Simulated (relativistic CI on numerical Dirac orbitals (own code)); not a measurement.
**Calculated levels, Fm¹³⁺**

Computed by Dirac-Coulomb-Breit CI, KLI orbitals optimised for each configuration, model QED (radiative potential, 1s self-energy scaled to tabulated hydrogen-like ionisation energies), unscaled Slater integrals (own radial code, finite nucleus).

CI space (outside the closed core [Xe] 4f14 5d10): 5f⁵6s²6p², 5f³6s²6p⁴, 5f⁷6s², 5f⁷6s6p, 5f⁶6s²7s, 5f⁵6s²7s², 5f⁴6s²6p7s². The list is cut by size and lacks configurations that can hold low levels.

| No. | Configuration | Term | J | E (cm⁻¹) | % | Next component (%) | Lifetime (s) |
| --- | --- | --- | --- | --- | --- | --- | --- |
| 1 | 5f⁵6s²6p² | ⁶H° | 5/2 | 0.0 | 33 | 23 ⁴G° |  |
| 2 | 5f⁵6s²6p² | ⁶H° | 7/2 | 13507.6 | 34 | 19 ⁸I° | 6.28e-03 |
| 3 | 5f⁵6s²6p² | ⁶F° | 5/2 | 19496.4 | 15 | 11 ⁶H° | 5.96e-03 |
| 4 | 5f⁵6s²6p² | ⁶F° | 3/2 | 21051.8 | 29 | 18 ⁸G° | 1.23e-02 |
| 5 | 5f⁵6s²6p² | ⁶F° | 1/2 | 23237.6 | 42 | 27 ⁸G° | 8.48e-01 |
| 6 | 5f⁵6s²6p² | ⁶H° | 9/2 | 23465.4 | 27 | 17 ⁸I° | 1.22e-02 |
| 7 | 5f⁵6s²6p² | ⁶H° | 11/2 | 30015.4 | 19 | 11 ⁸H° | 4.90e-02 |
| 8 | 5f⁵6s²6p² | ⁶F° | 7/2 | 30398.4 | 20 | 11 ⁴F° | 9.48e-03 |
| 9 | 5f⁵6s²6p² | ⁴M° | 15/2 | 32589.1 | 15 | 13 ²L° |  |
| 10 | 5f⁵6s²6p² | ⁶H° | 13/2 | 34027.3 | 15 | 12 ⁴I° | 3.19e-01 |
| 11 | 5f⁵6s²6p² | ⁶F° | 9/2 | 38333.2 | 18 | 11 ⁴F° | 3.20e-02 |
| 12 | 5f⁵6s²6p² | ⁶F° | 5/2 | 40914.3 | 17 | 14 ⁸G° | 1.65e-03 |
| 13 | 5f⁵6s²6p² | ⁶F° | 11/2 | 44603.1 | 17 | 15 ⁴G° | 1.23e-02 |
| 14 | 5f⁵6s²6p² | ⁶H° | 15/2 | 45744.3 | 20 | 17 ⁴M° | 7.48e-03 |
| 15 | 5f⁵6s²6p² | ⁴F° | 3/2 | 46098.9 | 31 | 23 ⁶G° | 2.03e-03 |
| 16 | 5f⁵6s²6p² | ⁴I° | 9/2 | 46103.6 | 29 | 15 ⁶K° | 2.00e-03 |
| 17 | 5f⁵6s²6p² | ⁴P° | 5/2 | 46837.5 | 13 | 13 ⁶P° | 2.33e-03 |
| 18 | 5f⁵6s²6p² | ⁴L° | 13/2 | 47666.2 | 23 | 13 ⁶M° | 5.69e-03 |
| 19 | 5f⁵6s²6p² | ⁴K° | 11/2 | 47742.1 | 20 | 11 ⁶F° | 4.29e-03 |
| 20 | 5f⁵6s²6p² | ⁴G° | 7/2 | 52612.7 | 16 | 13 ⁴H° | 2.49e-03 |
| 21 | 5f⁵6s²6p² | ⁴D° | 1/2 | 52917.9 | 34 | 29 ²P° | 2.09e-03 |
| 22 | 5f⁵6s²6p² | ⁶P° | 3/2 | 53398.6 | 25 | 20 ⁸D° | 1.01e-02 |
| 23 | 5f⁵6s²6p² | ⁴M° | 17/2 | 53698.9 | 23 | 15 ⁴L° | 5.38e-03 |
| 24 | 5f⁵6s²6p² | ⁴H° | 7/2 | 57834.9 | 23 | 18 ²G° | 2.10e-03 |
| 25 | 5f⁵6s²6p² | ⁴G° | 9/2 | 59594.4 | 16 | 16 ⁴H° | 5.86e-03 |
| 26 | 5f⁵6s²6p² | ⁴L° | 15/2 | 59986.1 | 22 | 14 ⁴K° | 7.10e-03 |
| 27 | 5f⁵6s²6p² | ⁴I° | 9/2 | 60084.4 | 20 | 13 ²H° | 2.91e-03 |
| 28 | 5f⁵6s²6p² | ⁴M° | 19/2 | 61658.9 | 20 | 13 ⁴L° | 7.29e-02 |
| 29 | 5f⁵6s²6p² | ⁴H° | 11/2 | 62102.7 | 14 | 13 ⁴I° | 6.50e-03 |
| 30 | 5f⁵6s²6p² | ⁴G° | 5/2 | 62793.3 | 22 | 15 ⁴F° | 1.92e-03 |

Energies count from the lowest computed level; ° marks odd parity; lifetimes are radiative, by E1, M1, E2, M2 decay to levels of this space only; some are left blank where a channel outside the calculation adds to the decay or the decay crosses a small, uncertain gap.

The mean weight of the leading LS term, summed over parents, in these 30 levels is 22 %, and that of the leading jj configuration (from the same eigenvectors) 64 %, so jj coupling describes them better and the LS labels are nominal.

At this charge energies of transitions that change n are usually good to better than 1 %, and those within a shell (Δn = 0) to a few per cent. Terms inside the open d or f shell come out 10 to 20 % too wide with unscaled integrals. Levels and lines within the n = 5 or 6 shells can be off by up to 10 % or somewhat more, and those that change n by about 2 %, since core polarisation is missing.

LS names give the leading component of a level, which can be under half, so a name can repeat, a term be missing and a line seem to break the LS rules.

The run behind this took 28 s of wall time on one thread (processor not recorded).
